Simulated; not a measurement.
Results of a calculation; reference values are marked as such.
Question: All-electron atom: Fm3+ in [Rn] 5f11. Level of theory: Dirac Kohn-Sham, LDA (Slater exchange, Perdew-Wang correlation), spin-unpolarised, spherical densities, point nucleus; open shells fill j = l - 1/2 first (a radial shooting solver on a logarithmic mesh with Libxc functionals). Some entries of the table are withheld. Estimate them.

| orbital | occ. | eigenvalue (eV) | <1/r> (bohr^-1) |
|---|---|---|---|
| 1s1/2 | 2 | -142494.6 | 144.9 |
| 2s1/2 | 2 | -27517.85 | 37.33 |
| 2p1/2 | 2 | (1) | 37.14 |
| 2p3/2 | 4 | (2) | 25.11 |
| 3s1/2 | 2 | -7145.725 | 13.40 |
| 3p1/2 | 2 | -6728.226 | 13.27 |
| 3p3/2 | 4 | -5350.827 | 10.07 |
| 3d3/2 | 4 | -4716.181 | (3) |
| 3d5/2 | 6 | -4451.888 | (4) |
| 4s1/2 | 2 | -1925.844 | (5) |
| 4p1/2 | 2 | -1733.850 | 5.619 |
| 4p3/2 | 4 | -1359.650 | 4.520 |
| 4d3/2 | 4 | -1062.700 | 4.350 |
| 4d5/2 | 6 | -996.4019 | 4.145 |
| 4f5/2 | 6 | (6) | 3.908 |
| 4f7/2 | 8 | (7) | 3.831 |
| 5s1/2 | 2 | -465.7970 | 2.610 |
| 5p1/2 | 2 | -386.7158 | 2.493 |
| 5p3/2 | 4 | -289.1193 | 2.070 |
| 5d3/2 | 4 | -175.0108 | (8) |
| 5d5/2 | 6 | -160.5933 | (9) |
| 6s1/2 | 2 | -89.3121 | 1.091 |
| 6p1/2 | 2 | -65.4704 | 0.9722 |
| 6p3/2 | 4 | -49.6904 | 0.7951 |
| 5f5/2 | 6 | -35.7959 | 1.266 |
| 5f7/2 | 5 | -33.7111 | 1.228 |

Answer: 
(1) 2p1/2 eigenvalue (eV): -26594.47
(2) 2p3/2 eigenvalue (eV): -20744.26
(3) 3d3/2 <1/r> (bohr^-1): 9.975
(4) 3d5/2 <1/r> (bohr^-1): 9.395
(5) 4s1/2 <1/r> (bohr^-1): 5.742
(6) 4f5/2 eigenvalue (eV): -604.6911
(7) 4f7/2 eigenvalue (eV): -586.2720
(8) 5d3/2 <1/r> (bohr^-1): 1.852
(9) 5d5/2 <1/r> (bohr^-1): 1.768

Cost: the calculation behind this took 0.3 s on one thread (processor not recorded).
